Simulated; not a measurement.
Species: Pu67+. Configuration: [Ar] 3d9.

Method: Dirac Kohn-Sham, PBE, spin-unpolarised, spherical densities, finite nucleus; open shells fill j = l - 1/2 first; Fermi nuclear charge, rms radius 5.8948 fm; computed with a radial shooting solver on a logarithmic mesh with Libxc functionals.

Energy parts (Ry):
part                        energy
total                  -50835.3940
kinetic                 64437.1466
electron-nucleus      -121801.8034
Hartree                  7175.4750
exchange-correlation     -646.2122

Orbitals (lengths in bohr, moments of r in powers of bohr; <r^-3> diverges for s and p1/2):
| orbital | occ. | eigenvalue (Ry) | <r^-3> |
|---|---|---|---|
| 1s1/2 | 2 | -9294.617 | - |
| 2s1/2 | 2 | -2015.454 | - |
| 2p1/2 | 2 | -1960.597 | - |
| 2p3/2 | 4 | -1645.178 | 38540 |
| 3s1/2 | 2 | -735.8602 | - |
| 3p1/2 | 2 | -711.7455 | - |
| 3p3/2 | 4 | -634.2818 | 10330 |
| 3d3/2 | 4 | -597.7862 | 1853 |
| 3d5/2 | 5 | -581.8362 | 1411 |

The highest occupied level is 3d5/2 at -7916.3 eV. The electron density at the nucleus is 7.17e+06 e/bohr^3. The density falls to 0.001 e/bohr^3 at r = 0.49 bohr. For comparison, the ionisation energy in NIST's Atomic Spectra Database is 7990 eV (theoretical). In exact Kohn-Sham theory the highest level is minus the ionisation energy; the functional's error, spin-orbit coupling or QED terms that a run lacks, the filling of open shells and the uncertainty of a tabulated value can all part the two.

Beside tabulated values, note that spin-unpolarised runs miss the spin-polarisation part of the exchange energy of open shells.

Time and hardware: the calculation behind this took 0.07 s on one thread (processor not recorded).
